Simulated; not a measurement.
The multiplicity was assumed; other spin states weren't computed. def2 core potentials replace the inner electrons of Ru.

Species: C14H8O4Ru2 with the pieces (SMILES) [C-]#[O+], c1cc[c-](-[c-]2cccc2)c1 (charge 0, multiplicity 1).

Level of theory: PBE-D3(BJ)/def2-SVP run with an electronic-structure code. No frequencies were computed at this level.

Input:
```yaml
crystal:
  periodic: [false, false, false]
  atoms:
    - { symbol: C, position_ang: [0.706533, 0.023666, -1.431706] }
    - { symbol: C, position_ang: [1.562905, -1.104643, -1.217026] }
    - { symbol: H, position_ang: [1.320768, -2.13502, -1.447962] }
    - { symbol: C, position_ang: [2.864322, -0.617801, -0.938316] }
    - { symbol: H, position_ang: [3.758595, -1.221067, -0.864638] }
    - { symbol: C, position_ang: [2.822003, 0.796887, -0.944498] }
    - { symbol: H, position_ang: [3.67859, 1.453212, -0.877481] }
    - { symbol: C, position_ang: [1.49359, 1.202313, -1.227606] }
    - { symbol: H, position_ang: [1.190338, 2.214348, -1.467372] }
    - { symbol: Ru, position_ang: [1.398544, 0.053722, 0.665787] }
    - { symbol: C, position_ang: [1.499435, 1.376704, 1.951055] }
    - { symbol: O, position_ang: [1.637786, 2.235796, 2.699863] }
    - { symbol: C, position_ang: [1.598742, -1.23019, 1.979228] }
    - { symbol: O, position_ang: [1.800206, -2.053941, 2.753042] }
    - { symbol: C, position_ang: [-0.745811, -0.020873, -1.412311] }
    - { symbol: C, position_ang: [-1.527077, -1.19994, -1.189248] }
    - { symbol: H, position_ang: [-1.230626, -2.2115, -1.439308] }
    - { symbol: C, position_ang: [-2.847322, -0.795006, -0.86945] }
    - { symbol: H, position_ang: [-3.701794, -1.451442, -0.78026] }
    - { symbol: C, position_ang: [-2.889368, 0.619654, -0.859354] }
    - { symbol: H, position_ang: [-3.78123, 1.222789, -0.759961] }
    - { symbol: C, position_ang: [-1.595935, 1.107044, -1.172185] }
    - { symbol: H, position_ang: [-1.360179, 2.13788, -1.407662] }
    - { symbol: Ru, position_ang: [-1.380746, -0.055357, 0.703085] }
    - { symbol: C, position_ang: [-1.543639, 1.225949, 2.024125] }
    - { symbol: O, position_ang: [-1.723011, 2.049513, 2.803463] }
    - { symbol: C, position_ang: [-1.445213, -1.380767, 1.988174] }
    - { symbol: O, position_ang: [-1.560208, -2.241731, 2.738722] }
basis:
  gaussian: { orbitals: def2-svp }
hamiltonian:
  xc: pbe
  dispersion: d3bj
relax:
  max_steps: 150
```

Output:

```
Functional definition: PBE
3846 factors; their error is unknown
mean field evaluation 1: about -27942.3453 eV, gradient 9.6e1 eV
mean field evaluation 2: about -27864.8292 eV, gradient 2.2e2 eV
mean field evaluation 4: about -27959.1683 eV, gradient 5.7e1 eV
mean field evaluation 8: about -27965.2945 eV, gradient 1.0e0 eV
mean field evaluation 16: about -27965.1311 eV, gradient 8.6e-2 eV
mean field -27965.13109685 eV, -1027.6996123624 hartree, gradient 5.6e-5 eV, S^2 0.000000; 0 other end points of the search recorded, 0 dependent functions left out
reference -27965.13117254 eV, -1027.6996151442 hartree; 78, 78 occupied and 276, 276 virtual orbitals, 3846 factors
relax step   1: F+E_penalty+E_count = -27966.45162577 eV  Δ(F+E_penalty+E_count) = +0.000e0 eV  max|allowed force component| = 1.525e0 eV/Å  Δτ_max = 0.0000 Å  (42 SCF iters, accepted)
these checks for a lower state are left out or cut short: starts, cluster_reference, orbital_swaps, neighbouring_geometries, increment
3846 factors; their error is unknown
mean field evaluation 32: about -27965.5429 eV, gradient 2.6e-3 eV
mean field -27965.54288882 eV, -1027.7147454383 hartree, gradient 9.8e-6 eV, S^2 0.000000; 0 other end points of the search recorded, 0 dependent functions left out
reference -27965.54296517 eV, -1027.7147482442 hartree; 78, 78 occupied and 276, 276 virtual orbitals, 3846 factors
relax step   2: F+E_penalty+E_count = -27966.84322991 eV  Δ(F+E_penalty+E_count) = -3.916e-1 eV  max|allowed force component| = 5.454e-1 eV/Å  Δτ_max = 0.0987 Å  (39 SCF iters, accepted)
these checks for a lower state are left out or cut short: starts, cluster_reference, orbital_swaps, neighbouring_geometries, increment
3846 factors; their error is unknown
mean field -27965.55880363 eV, -1027.7153302968 hartree, gradient 1.7e-5 eV, S^2 0.000000; 0 other end points of the search recorded, 0 dependent functions left out
reference -27965.55887953 eV, -1027.7153330859 hartree; 78, 78 occupied and 276, 276 virtual orbitals, 3846 factors
relax step   3: F+E_penalty+E_count = -27966.87031499 eV  Δ(F+E_penalty+E_count) = -2.709e-2 eV  max|allowed force component| = 2.162e-1 eV/Å  Δτ_max = 0.0543 Å  (38 SCF iters, accepted)
these checks for a lower state are left out or cut short: starts, cluster_reference, orbital_swaps, neighbouring_geometries, increment
3846 factors; their error is unknown
mean field -27965.56856939 eV, -1027.7156891819 hartree, gradient 1.7e-5 eV, S^2 0.000000; 0 other end points of the search recorded, 0 dependent functions left out
reference -27965.56864541 eV, -1027.7156919756 hartree; 78, 78 occupied and 276, 276 virtual orbitals, 3846 factors
relax step   4: F+E_penalty+E_count = -27966.87589529 eV  Δ(F+E_penalty+E_count) = -5.580e-3 eV  max|allowed force component| = 5.651e-2 eV/Å  Δτ_max = 0.0136 Å  (40 SCF iters, accepted)
these checks for a lower state are left out or cut short: starts, cluster_reference, orbital_swaps, neighbouring_geometries, increment
3846 factors; their error is unknown
mean field -27965.56861924 eV, -1027.7156910137 hartree, gradient 1.1e-5 eV, S^2 0.000000; 0 other end points of the search recorded, 0 dependent functions left out
reference -27965.56869529 eV, -1027.7156938085 hartree; 78, 78 occupied and 276, 276 virtual orbitals, 3846 factors
relax step   5: F+E_penalty+E_count = -27966.87628619 eV  Δ(F+E_penalty+E_count) = -3.909e-4 eV  max|allowed force component| = 1.618e-2 eV/Å  Δτ_max = 0.0050 Å  (42 SCF iters, accepted)
these checks for a lower state are left out or cut short: starts, cluster_reference, orbital_swaps, neighbouring_geometries, increment
3846 factors; their error is unknown
mean field -27965.56853859 eV, -1027.7156880499 hartree, gradient 2.4e-5 eV, S^2 0.000000; 0 other end points of the search recorded, 0 dependent functions left out
reference -27965.56861463 eV, -1027.7156908445 hartree; 78, 78 occupied and 276, 276 virtual orbitals, 3846 factors
relax step   6: F+E_penalty+E_count = -27966.87644614 eV  Δ(F+E_penalty+E_count) = -1.600e-4 eV  max|allowed force component| = 8.395e-3 eV/Å  Δτ_max = 0.0072 Å  (40 SCF iters, accepted)
3846 factors; their error is unknown
mean field evaluation 64: about -27965.7254 eV, gradient 4.9e-1 eV
mean field -27965.56853859 eV, -1027.7156880499 hartree, gradient 3.5e-5 eV, S^2 0.000000; 1 other end points of the search recorded, 0 dependent functions left out
reference -27965.56861463 eV, -1027.7156908445 hartree; 78, 78 occupied and 276, 276 virtual orbitals, 3846 factors
Total energy: -27966.87652218 eV, -1027.7637555605 hartree
Atom 0 at     0.707286     0.023991    -1.512737 Å, force    -0.000746    -0.000666     0.005319 eV/Å
Atom 1 at     1.574382    -1.113705    -1.300421 Å, force     0.004178     0.007205     0.000144 eV/Å
Atom 2 at     1.282003    -2.166894    -1.371109 Å, force    -0.000867    -0.001854    -0.000888 eV/Å
Atom 3 at     2.882029    -0.624450    -0.968906 Å, force    -0.004424     0.004014    -0.001807 eV/Å
Atom 4 at     3.766324    -1.240859    -0.770382 Å, force     0.002106    -0.000464    -0.000246 eV/Å
Atom 5 at     2.838197     0.808023    -0.974187 Å, force    -0.004993    -0.003394    -0.001798 eV/Å
Atom 6 at     3.683159     1.479040    -0.781611 Å, force     0.002052     0.000544    -0.000117 eV/Å
Atom 7 at     1.502814     1.213504    -1.309374 Å, force     0.005018    -0.005733     0.001089 eV/Å
Atom 8 at     1.146731     2.246286    -1.388823 Å, force    -0.001019     0.001721    -0.000754 eV/Å
Atom 9 at     1.419069     0.053617     0.643378 Å, force    -0.007995    -0.001515    -0.008168 eV/Å
Atom 10 at     1.521372     1.378358     1.937108 Å, force     0.005323     0.008123    -0.001288 eV/Å
Atom 11 at     1.636895     2.241246     2.714257 Å, force    -0.003062    -0.003126     0.005395 eV/Å
Atom 12 at     1.619463    -1.238764     1.958325 Å, force     0.004703    -0.006351    -0.000942 eV/Å
Atom 13 at     1.798325    -2.075134     2.752258 Å, force    -0.002881     0.000732     0.004079 eV/Å
Atom 14 at    -0.748365    -0.021033    -1.492926 Å, force     0.000889     0.000643     0.005273 eV/Å
Atom 15 at    -1.538092    -1.210969    -1.270339 Å, force    -0.004979     0.005660     0.001286 eV/Å
Atom 16 at    -1.184349    -2.243583    -1.361554 Å, force     0.001009    -0.001704    -0.000795 eV/Å
Atom 17 at    -2.863820    -0.806192    -0.898037 Å, force     0.004970     0.003354    -0.001848 eV/Å
Atom 18 at    -3.703237    -1.477614    -0.683833 Å, force    -0.002045    -0.000536    -0.000063 eV/Å
Atom 19 at    -2.907443     0.626264    -0.888672 Å, force     0.004371    -0.004048    -0.001887 eV/Å
Atom 20 at    -3.785973     1.242253    -0.664855 Å, force    -0.002103     0.000468    -0.000179 eV/Å
Atom 21 at    -1.609307     1.116213    -1.254736 Å, force    -0.004179    -0.007219     0.000183 eV/Å
Atom 22 at    -1.318936     2.169549    -1.331254 Å, force     0.000856     0.001867    -0.000902 eV/Å
Atom 23 at    -1.401030    -0.055010     0.681742 Å, force     0.007524     0.001527    -0.008395 eV/Å
Atom 24 at    -1.565296     1.234923     2.004067 Å, force    -0.004644     0.006814    -0.001080 eV/Å
Atom 25 at    -1.722260     2.070020     2.803953 Å, force     0.002903    -0.001104     0.004255 eV/Å
Atom 26 at    -1.467883    -1.382253     1.975234 Å, force    -0.004732    -0.008036    -0.001176 eV/Å
Atom 27 at    -1.561859    -2.246628     2.753632 Å, force     0.002769     0.003078     0.005308 eV/Å
Dipole moment:    -0.017160     0.001211    -1.256044 e Å
```

Cost: around 3 core-minutes (rough).
